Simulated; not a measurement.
Charge is removed step by step from the 6p down level of the radium ion Ra+, starting from [Hg] 6p(up 3, down 3) 7s1. Method: scalar-relativistic Kohn-Sham, LDA (Slater exchange, Perdew-Wang correlation), spin-polarised, spherical densities, finite nucleus; open shells are filled with parallel spins first (spin-orbit coupling, left out, can overturn this in heavy ions); Fermi nuclear charge, rms radius 5.7211 fm; computed with a radial shooting solver on a logarithmic mesh with Libxc functionals.

removed (e),E - E(0) (eV),eigenvalue (eV),E minus straight line (eV)
0,0.000,-22.292,0.000
0.25,5.852,-24.564,-0.871
0.5,12.278,-26.881,-1.168
0.75,19.288,-29.239,-0.881
1,26.891,-31.634,0.000

Removing the whole electron costs 26.891 eV by Delta-SCF, against 22.292 eV from minus the eigenvalue at the starting occupation. Slater's transition state (half an electron removed) gives 26.881 eV. Integrating minus the eigenvalue over the occupation (Janak's theorem) gives 26.908 eV. In this scalar-relativistic scheme the density is built from large components alone, so the theorem holds only approximately. The mean slope of the eigenvalue, de/dn, is 9.34 eV per electron.

Cost: 5 timed runs behind this needed 0.32 to 0.41 s of wall time each (median 0.35 s), on one thread (processor not recorded).
